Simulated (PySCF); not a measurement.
Parent: `[BH2:1][N:2]([CH3:3])[CH3:4]`, C2H8BN.

Method: PySCF, PBE0-D3(BJ)/def2-SVP geometry optimisation, gas phase. One conformer each, not checked by frequencies here.

```tsv
coordinate of the parent	value
B1–N2	1.391 Å
N2–C3	1.445 Å
N2–C4	1.444 Å
B1–N2–C3	123.2°
B1–N2–C4	123.2°
C3–N2–C4	113.6°
```

How does the shared frame change in `[CH3:1][N:2]([CH3:3])[BH:4][O:5][Si:6]([CH3:7])([CH3:8])[CH3:9]` with N2–B4–O5–Si6 180°, C5H16BNOSi? Atoms pair as B1 = B4, N2 = N2, C3 = C1, C4 = C3 (parent first).

```
  parent  relative  value in the relative  change
   B1–N2     B4–N2                1.408 Å  +0.017
   N2–C3     N2–C1                1.440 Å  -0.005
   N2–C4     N2–C3                1.438 Å  -0.006
B1–N2–C3  B4–N2–C1                 122.5°    -0.7
B1–N2–C4  B4–N2–C3                 122.5°    -0.7
C3–N2–C4  C1–N2–C3                 115.0°    +1.4
```

Of the parent's bonds, B1–N2 changes most (+0.017 Å). Bonds of the relative outside the shared frame: B4–O5 1.365, O5–Si6 1.681, Si6–C7 1.873, Si6–C8 1.874, Si6–C9 1.871 Å. Point group C2v → C1.

How does the shared frame change in `[CH3:1][N:2]([CH3:3])[BH:4][O:5][SiH3:6]` with N2–B4–O5–Si6 178°, C2H10BNOSi? Atoms pair as B1 = B4, N2 = N2, C3 = C1, C4 = C3 (parent first).

| parent | relative | value in the relative | change |
| --- | --- | --- | --- |
| B1–N2 | B4–N2 | 1.403 Å | +0.012 |
| N2–C3 | N2–C1 | 1.439 Å | -0.006 |
| N2–C4 | N2–C3 | 1.441 Å | -0.003 |
| B1–N2–C3 | B4–N2–C1 | 122.3° | -0.9 |
| B1–N2–C4 | B4–N2–C3 | 122.7° | -0.5 |
| C3–N2–C4 | C1–N2–C3 | 115.0° | +1.4 |

Of the parent's bonds, B1–N2 changes most (+0.012 Å). Bonds of the relative outside the shared frame: B4–O5 1.373, O5–Si6 1.664 Å.

How does the shared frame change in `[CH3:1][N:2]([CH3:3])[BH:4][N:5]([CH3:6])[CH3:7]`, C4H13BN2? Atoms pair as B1 = B4, N2 = N2, C3 = C1, C4 = C3 (parent first).

| parent | relative | value in the relative | change |
| --- | --- | --- | --- |
| B1–N2 | B4–N2 | 1.422 Å | +0.031 |
| N2–C3 | N2–C1 | 1.440 Å | -0.005 |
| N2–C4 | N2–C3 | 1.439 Å | -0.005 |
| B1–N2–C3 | B4–N2–C1 | 120.0° | -3.2 |
| B1–N2–C4 | B4–N2–C3 | 126.7° | +3.5 |
| C3–N2–C4 | C1–N2–C3 | 113.3° | -0.3 |

Of the parent's bonds, B1–N2 changes most (+0.031 Å). Bonds of the relative outside the shared frame: B4–N5 1.422, N5–C6 1.439, N5–C7 1.441 Å. Point group C2v → C2.

How does the shared frame change in `[CH2:1]=[CH:2][CH2:3][BH:4][N:5]([CH3:6])[CH3:7]` with C1–C2–C3–B4 -116°, C2–C3–B4–N5 87°, C5H12BN? Atoms pair as B1 = B4, N2 = N5, C3 = C6, C4 = C7 (parent first).

```json
{"parent": "B1–N2", "relative": "B4–N5", "value in the relative": "1.397 Å", "change": "+0.006"}
{"parent": "N2–C3", "relative": "N5–C6", "value in the relative": "1.444 Å", "change": "-0.001"}
{"parent": "N2–C4", "relative": "N5–C7", "value in the relative": "1.443 Å", "change": "-0.001"}
{"parent": "B1–N2–C3", "relative": "B4–N5–C6", "value in the relative": "122.3°", "change": "-0.9"}
{"parent": "B1–N2–C4", "relative": "B4–N5–C7", "value in the relative": "124.7°", "change": "+1.5"}
{"parent": "C3–N2–C4", "relative": "C6–N5–C7", "value in the relative": "113.0°", "change": "-0.6"}
```

Of the parent's bonds, B1–N2 changes most (+0.006 Å). Bonds of the relative outside the shared frame: C1=C2 1.336, C2–C3 1.497, C3–B4 1.592 Å. Point group C2v → C1.

How does the shared frame change in `[CH2:1]=[CH:2][BH:3][N:4]([CH3:5])[CH3:6]` with C1–C2–B3–N4 180°, C4H10BN? Atoms pair as B1 = B3, N2 = N4, C3 = C5, C4 = C6 (parent first).

```
  parent  relative  value in the relative  change
   B1–N2     B3–N4                1.402 Å  +0.011
   N2–C3     N4–C5                1.444 Å  -0.001
   N2–C4     N4–C6                1.442 Å  -0.002
B1–N2–C3  B3–N4–C5                 122.0°    -1.2
B1–N2–C4  B3–N4–C6                 125.0°    +1.8
C3–N2–C4  C5–N4–C6                 113.0°    -0.6
```

Of the parent's bonds, B1–N2 changes most (+0.011 Å). Bonds of the relative outside the shared frame: C1=C2 1.342, C2–B3 1.558 Å. Point group C2v → Cs.

Timing: 6 timed runs behind this (PBE0-D3(BJ)/def2-SVP geometry optimisation; inputs of 12 to 25 atoms) took 18 s to 10 min of wall time each (median 96 s), on one thread of various Arm Neoverse and Intel Xeon processors. The hosts were shared, so the times are rough.
